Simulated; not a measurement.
Consider the formal exchange of groups at the Si–N bond: `CN[Si](F)(F)Cl` + `BO` → `OB[Si](F)(F)Cl` + CH₃NH₂.

Isolated molecules relaxed with PBE0-D4/def2-TZVP; ΔE leaves out vibrations. CCSD(T)/CBS is the MP2 limit (def2-TZVPP, def2-QZVPP) plus CCSD(T) − MP2 in def2-TZVPP, frozen cores. This one scheme is used for every species. DFT in def2-TZVPP. B3LYP here is the variant with VWN-RPA as its local correlation; programs differ in this. HSE06 is defined as in plane-wave codes. One conformer a species, not always the lowest.

```tsv
level	ΔE (kJ/mol)	difference from CCSD(T)/CBS
PBE-D4	79.7	-19.3
revPBE-D4	81.1	-17.9
r2SCAN-D4	96.0	-3.0
B97M-V	94.3	-4.7
CAM-B3LYP-D4	100.7	1.7
ωB97X-V	95.6	-3.4
PBE-QIDH	99.1	0.1
revPBE	72.0	-27.0
B3LYP	90.6	-8.4
r2SCANh	97.2	-1.8
HSE06	86.5	-12.5
RPA@PBE/def2-TZVPP	94.7	-4.3
MP2/def2-TZVPP	106.1	7.1
CCSD/def2-TZVPP	100.1	1.1
HF/def2-QZVPP	110.3	11.3
CCSD/CBS(def2)	100.5	1.5
CCSD(T)/CBS	99.0	0
```

Largest T1 diagnostic among the species: 0.014.

Leaving LDA and LC-ωPBE aside and taking each functional with its dispersion term where it has one, the values, not all of them listed here, spread over 25.6 kJ/mol, from PBE-D4 to BHLYP-D4. LDA lies +12.8 kJ/mol from PBE without D4. The D4 term adds +4.9 kJ/mol with B3LYP and +2.6 kJ/mol with PBE0; it sums over pairs of atoms, weighted by their polarisabilities, and B3LYP, whose exchange is more repulsive, gets the larger term. From PBE to PBE0 (25 % exact exchange), in def2-TZVPP and without D4, ΔE moves by +9.9 kJ/mol.

CCSD(T)/CBS has its own doubt, a few kJ/mol and more with outer-core shells, so smaller differences from it don't rank the levels.

Wall-clock times of runs on species here (5 to 10 atoms): revPBE-D4/def2-TZVPP single point (4 runs), 0.55 to 1.9 s each on 2 to 4 threads; LC-wPBE/def2-TZVPP single point (2 runs), 2.4 to 2.6 s each on 4 threads; B97M-V/def2-TZVPP single point (4 runs), 2.5 to 9.5 s each on 2 to 4 threads; CCSD(T)/def2-TZVPP single point (4 runs), 2.5 s to 4.3 min each on 2 to 4 threads. The processor was Arm Neoverse V2 (where recorded). Some hosts were shared with other jobs. The program was a development build.
